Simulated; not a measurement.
Dispersion coefficients C6 (hartree bohr^6) between ground-configuration atoms and ions, from the Casimir-Polder integral (3/pi) of alpha_A(iw) alpha_B(iw). Calculated with a radial shooting solver on a logarithmic mesh with Libxc functionals: scalar-relativistic Kohn-Sham, LDA (Slater exchange, Perdew-Wang correlation), spin-polarised, spherical densities, finite nucleus; open shells are filled with parallel spins first (spin-orbit coupling, left out, can overturn this in heavy ions); Fermi nuclear charge, rms radius of each element as measured or else 0.836 A^(1/3) + 0.57 fm. Response by self-consistent Sternheimer equations with the Hartree and adiabatic LDA kernel, the relativistic mass of each level held fixed and spin-orbit coupling left out. For heavy and open-shell atoms this level of theory can miss by tens of per cent.

C6     Hs2+    Os+     Sn    Ni+   Tb3+     Sm   Dy2+
Hs2+  155.9
Os+   181.6  218.2
Sn    288.4  362.4  642.0
Ni+   70.91  83.59  135.4  32.45
Tb3+  66.79  74.40  110.6  29.98  30.63
Sm    504.5  665.3   1266  243.6  182.5   2768
Dy2+  83.68  95.35  147.2  37.88  37.28  254.7  46.05

Static polarisabilities (bohr^3): Hs2+ ([Rn] 5f14 6d5 7s1) 17.74, Os+ ([Xe] 4f14 5d6 6s1) 26.23, Sn ([Kr] 4d10 5s2 5p2) 59.42, Ni+ ([Ar] 3d9) 9.239, Tb3+ ([Xe] 4f8) 5.607, Sm ([Xe] 4f6 6s2) 174.4, Dy2+ ([Xe] 4f10) 9.250. The combination rule 2 Ca Cb / ((alpha_b/alpha_a) Ca + (alpha_a/alpha_b) Cb) gives 28.33 for Ni+-Tb3+, against 29.98 from the integral.

Time and hardware: 7 timed runs behind this needed 0.79 to 2.6 s of wall time each (median 1.7 s), on one thread (processor not recorded).
